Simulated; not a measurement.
Problem. These are the eigenvalues of the occupied orbitals of an atom or ion with whole-number occupations (eV). Method: Dirac Kohn-Sham, BLYP, spin-unpolarised, spherical densities, finite nucleus; Fermi nuclear charge, rms radius of each element as measured or else 0.836 A^(1/3) + 0.57 fm; computed with a radial shooting solver on a logarithmic mesh with Libxc functionals.

1s1/2: -139374.3
2s1/2: -30059.02
2p1/2: -29246.39
2p3/2: -23958.53
3s1/2: -10647.90
3p1/2: -10283.32
3p3/2: -8993.521
3d3/2: -8439.182
3d5/2: -8182.809
4s1/2: -5237.152
4p1/2: -5074.630

Which element is it, and in what charge state? The configuration may be excited. Open shells, if any, fill j = l - 1/2 first.

Solution. Z = 98, californium, charge +66: Cf66+ in [Ar] 3d10 4s2 4p2. The list shows which subshells hold electrons but not how many an open one holds; the 1s level, -5121.9 hartree, gives Z - s = 101.2 by -(Z - s)^2/2, which with screening and relativity narrows Z to a few neighbours, and the depths of the outer levels then fix element, charge and occupations together.

The run behind this took 0.08 s of wall time on one thread (processor not recorded).
